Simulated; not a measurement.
The numbers below are computed, except where a source is named.
All-electron atom: Mo IV in [Kr] 4d2.75 5d0.25 (fractional occupations, a model configuration). Level of theory: Dirac Kohn-Sham, revPBE, spin-unpolarised, spherical densities, point nucleus; open shells are shared between the two j in proportion to 2j + 1 (a radial shooting solver on a logarithmic mesh with Libxc functionals).

Normalised radial functions P(r) = r R(r) (large component), r in bohr:

| r | 4d5/2 | 5p1/2 |
|---|---|---|
| 0.001198 | 0.0000 | 0.0005 |
| 0.001394 | 0.0000 | 0.0007 |
| 0.00161 | 0.0000 | 0.0008 |
| 0.001874 | 0.0000 | 0.0010 |
| 0.002165 | 0.0000 | 0.0012 |
| 0.00252 | 0.0000 | 0.0016 |
| 0.00291 | 0.0000 | 0.0019 |
| 0.003388 | 0.0000 | 0.0024 |
| 0.003913 | 0.0000 | 0.0030 |
| 0.004555 | 0.0000 | 0.0039 |
| 0.005303 | 0.0001 | 0.0049 |
| 0.006124 | 0.0001 | 0.0062 |
| 0.00713 | 0.0002 | 0.0079 |
| 0.008234 | 0.0003 | 0.0100 |
| 0.009585 | 0.0004 | 0.0127 |
| 0.01107 | 0.0006 | 0.0160 |
| 0.01289 | 0.0010 | 0.0203 |
| 0.01488 | 0.0015 | 0.0254 |
| 0.01733 | 0.0022 | 0.0319 |
| 0.02017 | 0.0034 | 0.0399 |
| 0.0233 | 0.0050 | 0.0488 |
| 0.02712 | 0.0075 | 0.0598 |
| 0.03132 | 0.0109 | 0.0717 |
| 0.03646 | 0.0161 | 0.0854 |
| 0.04211 | 0.0230 | 0.0991 |
| 0.04902 | 0.0331 | 0.1133 |
| 0.05661 | 0.0462 | 0.1252 |
| 0.06591 | 0.0648 | 0.1342 |
| 0.07673 | 0.0892 | 0.1371 |
| 0.08861 | 0.1186 | 0.1317 |
| 0.1032 | 0.1566 | 0.1148 |
| 0.1191 | 0.1991 | 0.0862 |
| 0.1387 | 0.2493 | 0.0424 |
| 0.1602 | 0.2990 | -0.0106 |
| 0.1865 | 0.3487 | -0.0736 |
| 0.2153 | 0.3867 | -0.1326 |
| 0.2507 | 0.4087 | -0.1833 |
| 0.2919 | 0.4025 | -0.2097 |
| 0.3371 | 0.3627 | -0.2022 |
| 0.3924 | 0.2794 | -0.1540 |
| 0.4532 | 0.1605 | -0.0716 |
| 0.5276 | -0.0020 | 0.0436 |
| 0.6093 | -0.1805 | 0.1618 |
| 0.7093 | -0.3782 | 0.2709 |
| 0.8191 | -0.5559 | 0.3355 |
| 0.9536 | -0.7118 | 0.3406 |
| 1.11 | -0.8152 | 0.2690 |
| 1.282 | -0.8530 | 0.1339 |
| 1.493 | -0.8279 | -0.0597 |
| 1.724 | -0.7502 | -0.2617 |
| 2.007 | -0.6277 | -0.4571 |
| 2.318 | -0.4931 | -0.5934 |
| 2.698 | -0.3523 | -0.6620 |
| 3.116 | -0.2347 | -0.6473 |
| 3.627 | -0.1371 | -0.5566 |
| 4.223 | -0.0702 | -0.4188 |
| 4.877 | -0.0324 | -0.2807 |
| 5.677 | -0.0120 | -0.1582 |
| 6.557 | -0.0039 | -0.0785 |
| 7.633 | -0.0009 | -0.0307 |
| 8.815 | -0.0002 | -0.0102 |
| 10.26 | 0.0000 | -0.0024 |
| 11.85 | 0.0000 | -0.0005 |
| 13.8 | 0.0000 | -0.0001 |

4d5/2: eigenvalue -34.248 eV, 1 radial node at r = 0.527 bohr, <r> = 1.59 bohr, 90 % of the charge inside 2.45 bohr. 5p1/2 (empty): eigenvalue -21.669 eV, 3 radial nodes at r = 0.156, 0.500, 1.43 bohr, <r> = 3.09 bohr, 90 % of the charge inside 4.44 bohr.

Time and hardware: the run behind this took 0.22 s (wall time) on one thread (processor not recorded).
